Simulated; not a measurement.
`[CH3][Al]([CH3])[C]#N` + `[OH][Zn][SH]` → `C[S][Zn][OH]` + `[CH3][AlH][C]#N`  (substitution at a C–Al bond)

Gas-phase electronic energies from the program, PBE0-D4/def2-TZVP geometries. CCSD(T)/CBS is the MP2 limit (def2-TZVPP, def2-QZVPP) plus CCSD(T) − MP2 in def2-TZVPP, frozen cores. This one scheme is used for every species. Functionals use def2-TZVPP. B3LYP here is the variant with VWN-RPA as its local correlation; programs differ in this. Scalar relativity is left out up to krypton. Each species was taken in one conformer, which may not be the lowest.

(1) Is it downhill or uphill in electronic energy at CCSD(T)/CBS, and by how much? (Estimate.)

(2) What do these levels give: PBE-D4, r2SCAN-D4, PBE0-D4, B3LYP, CCSD/def2-TZVPP, CCSD(T)/def2-TZVPP? (An estimate is asked.)

Largest T1 diagnostic among the species: 0.016.

## Answers

(1) The program gave: Uphill: ΔE = +76.0 kJ/mol.

(2) The calculation gave: PBE-D4 72.5, r2SCAN-D4 77.8, PBE0-D4 75.0, B3LYP 73.9, CCSD/def2-TZVPP 77.3, CCSD(T)/def2-TZVPP 76.8 kJ/mol.

In def2-TZVPP, CCSD(T) changes the Hartree–Fock value by +5.3 kJ/mol (the triples alone add −0.6 kJ/mol) and MP2 changes it by +5.5 kJ/mol.

Wall-clock times of runs on species here (5 to 11 atoms): PBE-D4/def2-TZVPP single point (4 runs), 1.6 to 2.7 s each; PBE0-D4/def2-TZVP vibrational analysis (3 runs), 43 s to 2.2 min each. They ran on 2 to 4 threads of various AMD EPYC, Arm Neoverse and Intel Xeon processors. The hosts were shared, and the program was a development build.
